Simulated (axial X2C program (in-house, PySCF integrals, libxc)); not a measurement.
# Levels of CnN by electron attachment to CnN⁺ (EOM-EA-CCSD)

Computed with an axial X2C code built on PySCF integrals: two-component X2C with atomic mean-field Coulomb and Gaunt terms, Gaussian nuclei, basis Cn dyall-acv3z, N dyall-av3z with contracted cores.

R = 1.926 Å (0.960 times 2.006 Å, the PBE0 minimum at charge 0 for the lowest determinant).

Levels of CnN obtained by attaching an electron to CnN⁺:

| Ω | binding energy (eV) | above lowest (cm⁻¹) | attached spinor | one-particle weight |
| --- | --- | --- | --- | --- |
| 3/2 | 8.900 | 0 | 79% N pπ, 7% Cn pπ, 6% Cn dπ | 0.85 |
| 1/2 | 8.475 | 3430 | 28% Cn pσ, 26% N pσ, 16% Cn dσ | 0.93 |
| 3/2 | 3.588 | 42841 | 74% Cn pπ, 15% N pπ | 0.82 |

This point took 60 s on 1 thread of Arm Neoverse N1, on a shared host.

Reference electrons by ω block (each with its −ω partner): 1/2: 32, 3/2: 17, 5/2: 8, 7/2: 2. 16 electrons of CnN⁺ correlated (inner shells frozen), 92 natural virtual spinors (a truncated set); levels can be off by some tenths of an eV. Roots sought by Ω: (1/2: 5, 3/2: 4, 5/2: 2, 7/2: 1); the list ends where they run out and leaves out roots under 60 % one-particle weight. The solver can skip a root, and states that need a further excitation, which the method places far too high, are missing though they may lie low or lowest. T1 of the reference 0.034 (Lee–Taylor). The reference was not checked to be the lowest state of its species. Number of frozen shells: Cn 6 s, 5 p, 3 d, 2 f; N 1 s. Large amplitudes in the reference (orbital relaxation or multireference character) lower the reliability. Left out with split weight: Ω = 1/2 at 5.22 eV (0.38), Ω = 1/2 at 4.99 eV (0.23).
